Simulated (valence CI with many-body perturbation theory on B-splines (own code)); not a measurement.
## Og LIV: electric-dipole lines

Level of theory: valence CI with perturbative core correlation (CI+MBPT): five valence electrons over a frozen Dirac-Fock core [Kr] 4d10 4f14, radial functions for each j: 11 s, 11 p, 10 d, 8 f, 5 g, 2 h, with the one-electron correlation potential Σ1, the two-electron term Σ2, the three-electron term Σ3, Breit, model QED; selected CI, second order for the rest, scaled by the run's own slope (own B-spline code, finite nucleus).

No measured spectrum was set against this ion. As an estimate, large intervals hold to a few tenths of a per cent, small ones and those within an open d or f shell to about a per cent. The list stops below the first excitations out of the core. The start configuration was taken from a lighter ion of the sequence.

Lines 1 to 7 of 7 in falling wavelength, among levels below 420.23 eV, chosen from the strongest by gf and those to the six lowest levels. Wavelengths and rates use the calculated energies. Electric multipoles are in the length gauge, E1 and E2 with the static RPA response of the core. Weak lines are less certain than strong ones. Lines between different terms over intervals too small for the method are left out, as are lines whose strength nearly cancels.

Levels are named by their leading jj configuration (3d3/2^4 stands for four electrons in 3d with j = 3/2), which in mixed levels can hold well under half, so a name can repeat and another be missing.

```json
{"λ vac (Å)": "100.1", "Upper": "(5s^2 5p1/2 5p3/2^2) J=3/2", "Lower": "(5s^2 5p1/2^2 5d5/2) J=5/2", "A (s⁻¹)": "1.43e+06", "S (a.u.)": "2.84e-06"}
{"λ vac (Å)": "96.66", "Upper": "(5s^2 5p1/2 5p3/2^2) J=5/2", "Lower": "(5s^2 5p1/2^2 5d5/2) J=5/2", "A (s⁻¹)": "4.56e+06", "S (a.u.)": "1.22e-05"}
{"λ vac (Å)": "65.15", "Upper": "(5s^2 5p1/2^2 5d3/2) J=3/2", "Lower": "(5s^2 5p1/2^2 5p3/2) J=3/2", "A (s⁻¹)": "7.40e+10", "S (a.u.)": "4.04e-02"}
{"λ vac (Å)": "64.59", "Upper": "(5s^2 5p1/2 5p3/2^2) J=3/2", "Lower": "(5s^2 5p1/2^2 5d3/2) J=3/2", "A (s⁻¹)": "1.92e+05", "S (a.u.)": "1.02e-07"}
{"λ vac (Å)": "63.14", "Upper": "(5s^2 5p1/2 5p3/2^2) J=5/2", "Lower": "(5s^2 5p1/2^2 5d3/2) J=3/2", "A (s⁻¹)": "3.56e+07", "S (a.u.)": "2.65e-05"}
{"λ vac (Å)": "61.01", "Upper": "(5s^2 5p1/2 5p3/2^2) J=1/2", "Lower": "(5s^2 5p1/2^2 5d3/2) J=3/2", "A (s⁻¹)": "4.25e+07", "S (a.u.)": "9.52e-06"}
{"λ vac (Å)": "47.98", "Upper": "(5s^2 5p1/2^2 5d5/2) J=5/2", "Lower": "(5s^2 5p1/2^2 5p3/2) J=3/2", "A (s⁻¹)": "1.19e+12", "S (a.u.)": "3.89e-01"}
```

Cost: the run behind this took 2.7 min on one thread of Arm Neoverse N1. The host was shared with other jobs.
